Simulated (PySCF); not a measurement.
Ga(Cp) (C5H5Ga), SMILES [Ga+].c1c[cH-]cc1 (of its parts, which are bonded in the computed structure), neutral, multiplicity 1. The structure is a stationary point at ωB97X-D3(BJ)/def2-SVP. The isomer is the one that the SMILES or the coordinates give; other isomers of the formula were not compared.

Calculation: ωB97X-D3(BJ)/def2-SVP run with PySCF.

Harmonic wavenumbers (cm⁻¹): 172, 172, 427, 603, 603, 814, 814, 814, 851, 851, 921, 921, 1033, 1033, 1072, 1072, 1165, 1285, 1427, 1427, 1492, 1492, 3246, 3246, 3262, 3262, 3274. Rotational constants (GHz): 4.406, 2.281, 2.281; symmetry number 5.

Q: Work out the zero-point energy and the ideal-gas rigid-rotor harmonic-oscillator thermochemistry at 298.15 K and 1 atm.

A: ZPE = ½ Σ hcν = ½ × 36752 cm⁻¹ = 52.54 kcal/mol. H − E(el) = 56.44 kcal/mol. Entropy in cal/(mol K): translation 40.61, rotation 23.84, vibration 8.21, total 72.66. G − E(el) = 34.78 kcal/mol. Cp = 21.16 cal/(mol K).
